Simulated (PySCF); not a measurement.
# What settings do to a single point of Ra(NH2)2

The sound run of Ra(NH2)2 (singlet) uses PySCF 2.14.0, RKS B3LYP, Ra CRENBL with ECP78, N def2-SVP, H def2-SVP; non-relativistic Hamiltonian with scalar-relativistic core potentials where named; density fitting; no spin-orbit coupling, grid (50, 194), threshold 1e-8 Eh and 55 cycles, at the relaxed geometry:

```xyz
7

Ra   -1.3471    0.1547    0.0099
N     0.1673   -0.1303    1.9994
H     1.1853   -0.2557    1.9702
H    -0.0396   -0.1404    3.0042
N     0.1586    0.0772   -2.0030
H     1.1798   -0.0170   -1.9728
H    -0.0436    0.1105   -3.0079
```

There Ra1 has a Mulliken charge of 0.93 e and the dipole about the centre of mass is 5.94 D. Each run below changes one thing and starts from free metal ions and neutral atoms unless it says otherwise; with 55 cycles, smearing, a level shift and second-order steps follow where DIIS fails, and their cycles count. Energy shifts count from the sound run.

```csv
change,outcome,cycles,energy shift (eV),largest force component (eV/Å),charge on Ra1 (e),dipole about the centre of mass (D)
start from a density of up to 30 smeared cycles (not counted),converged,8,0.0000,0.01,0.93,5.94
```

(1) One further run converged with energy shift (eV) 0.0070, largest force component (eV/Å) 0.02, charge on Ra1 (e) 0.93, dipole about the centre of mass (D) 5.95. Which change was it?
A. charge changed by -3, spin kept, limit 75 cycles
B. grid (40, 110)
C. threshold 0.001

(2) And the other changes listed?

Forces carry noise of the integration grid, about 0.01 to 0.03 eV/Å.

Answers

(1) B.

(2) 
| change | outcome | cycles | energy shift (eV) | largest force component (eV/Å) | charge on Ra1 (e) | dipole about the centre of mass (D) |
| --- | --- | --- | --- | --- | --- | --- |
| threshold 0.001 | converged | 8 | 0.0013 | 0.05 | 0.94 | 6.00 |
| charge changed by -3, spin kept, limit 75 cycles | refused | – | – | – | – | – |

Cost: 5 of the runs behind this (PySCF; inputs of 7 atoms) took 2.1 to 94 s of wall time each (median 2.4 s), on 2 threads of Arm Neoverse V1. The hosts were shared with other jobs, which can slow a run.
